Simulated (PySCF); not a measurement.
Ground-state electric properties of a mixed set of molecules.

All values: wB97X-D/def2-SVPD (PySCF) at GFN2-xTB geometries, gas phase, one conformer each. Core orbitals are frozen in the response; Δα² is half the sum of the squared differences of the principal polarisabilities.

Question: Rank by polarisability anisotropy Δα, lowest first.
A. `[CH:1]#[C:2][Si:3]([SiH3:4])([SiH3:5])[O:6][SiH3:7]` with C2–Si3–O6–Si7 0°
B. `[CH3:1][Si@H:2]1[SiH2:3][Si@@H:4]([CH:5]=[O:6])[SiH2:7]1` with Si3–Si4–C5–O6 44°, C1–Si2–Si3–Si4 104°, Si2–Si3–Si4–C5 -92°, Si3–Si4–Si7–Si2 -10°, C1–Si2–Si7–Si4 -104°
C. `[SiH3:1][C:2]#[C:3][SiH2:4][SiH2:5][O:6][SiH3:7]` with C3–Si4–Si5–O6 49°, Si4–Si5–O6–Si7 -34°
D. `[CH:1]#[C:2][Si@@H:3]([SiH3:4])[O:5][SiH2:6][SiH3:7]` with C2–Si3–O5–Si6 -52°, Si3–O5–Si6–Si7 64°
E. `[SiH3:1][N:2]([SiH3:3])[CH:4]1[CH2:5][CH2:6]1` with Si1–N2–C4–C5 -149°

Answer: A (2.35 Å³), E (2.61 Å³), B (3.89 Å³), D (5.41 Å³), C (7.53 Å³).

Question: Rank by dipole moment, lowest first.
A. `[CH:1]#[C:2][SiH2:3][O:4][SiH:5]([SiH3:6])[SiH3:7]` with C2–Si3–O4–Si5 -53°, Si3–O4–Si5–Si6 -63°
B. `[SiH3:1][C:2]#[C:3][SiH2:4][SiH2:5][O:6][SiH3:7]` with C3–Si4–Si5–O6 49°, Si4–Si5–O6–Si7 -34°
C. `[CH3:1][Si@H:2]1[SiH2:3][Si@@H:4]([CH:5]=[O:6])[SiH2:7]1` with Si3–Si4–C5–O6 44°, C1–Si2–Si3–Si4 104°, Si2–Si3–Si4–C5 -92°, Si3–Si4–Si7–Si2 -10°, C1–Si2–Si7–Si4 -104°

Answer: B (0.25 D), A (0.64 D), C (1.27 D).

Question: Rank by HOMO–LUMO gap, highest first.
A. `C#C[Si]([SiH3])([SiH3])O[SiH3]`
B. `C#C[SiH2]O[SiH]([SiH3])[SiH3]`
C. `C(=O)[Si@H]1[SiH2][Si@@H](C)[SiH2]1`
D. `[SiH3]N([SiH3])C1CC1`
E. `C#C[Si@@H]([SiH3])O[SiH2][SiH3]`

Answer: D (10.58 eV), E (10.39 eV), B (10.23 eV), A (9.89 eV), C (8.73 eV).

All values together:

```tsv
SMILES	formula	μ (D)	HOMO (eV)	LUMO (eV)	α (Å³)	Δα (Å³)	electrons	α per electron (Å³)
C[Si@H]1[SiH2][Si@@H](C=O)[SiH2]1	C2H10OSi4	1.27	-8.78	-0.05	21.10	3.89	86	0.245
C#C[Si@@H]([SiH3])O[SiH2][SiH3]	C2H10OSi4	0.66	-9.70	0.69	19.66	5.41	86	0.229
[SiH3]C#C[SiH2][SiH2]O[SiH3]	C2H10OSi4	0.25	-9.56	0.77	19.76	7.53	86	0.230
[SiH3]N([SiH3])C1CC1	C3H11NSi2	0.79	-8.58	2.00	13.58	2.61	64	0.212
C#C[SiH2]O[SiH]([SiH3])[SiH3]	C2H10OSi4	0.64	-9.59	0.65	19.75	5.29	86	0.230
C#C[Si]([SiH3])([SiH3])O[SiH3]	C2H10OSi4	0.73	-9.31	0.59	20.13	2.35	86	0.234
```

Conformers: `[CH3:1][Si@H:2]1[SiH2:3][Si@@H:4]([CH:5]=[O:6])[SiH2:7]1` with Si3–Si4–C5–O6 44°, C1–Si2–Si3–Si4 104°, Si2–Si3–Si4–C5 -92°, Si3–Si4–Si7–Si2 -10°, C1–Si2–Si7–Si4 -104°; `[CH:1]#[C:2][Si@@H:3]([SiH3:4])[O:5][SiH2:6][SiH3:7]` with C2–Si3–O5–Si6 -52°, Si3–O5–Si6–Si7 64°; `[SiH3:1][C:2]#[C:3][SiH2:4][SiH2:5][O:6][SiH3:7]` with C3–Si4–Si5–O6 49°, Si4–Si5–O6–Si7 -34°; `[SiH3:1][N:2]([SiH3:3])[CH:4]1[CH2:5][CH2:6]1` with Si1–N2–C4–C5 -149°; `[CH:1]#[C:2][SiH2:3][O:4][SiH:5]([SiH3:6])[SiH3:7]` with C2–Si3–O4–Si5 -53°, Si3–O4–Si5–Si6 -63°; `[CH:1]#[C:2][Si:3]([SiH3:4])([SiH3:5])[O:6][SiH3:7]` with C2–Si3–O6–Si7 0°.

How closely does the mean polarisability follow the number of electrons in this set?

The correlation coefficient is 0.98; α per electron runs from 0.212 to 0.245 Å³.

Timing: 6 timed runs behind this (TDDFT wB97X-D/def2-SVPD; inputs of 17 atoms) needed 70 s to 2.2 min of wall time each (median 79 s), on one thread of Arm Neoverse N1 or Arm Neoverse V1. The hosts were shared with other jobs, which can slow a run.
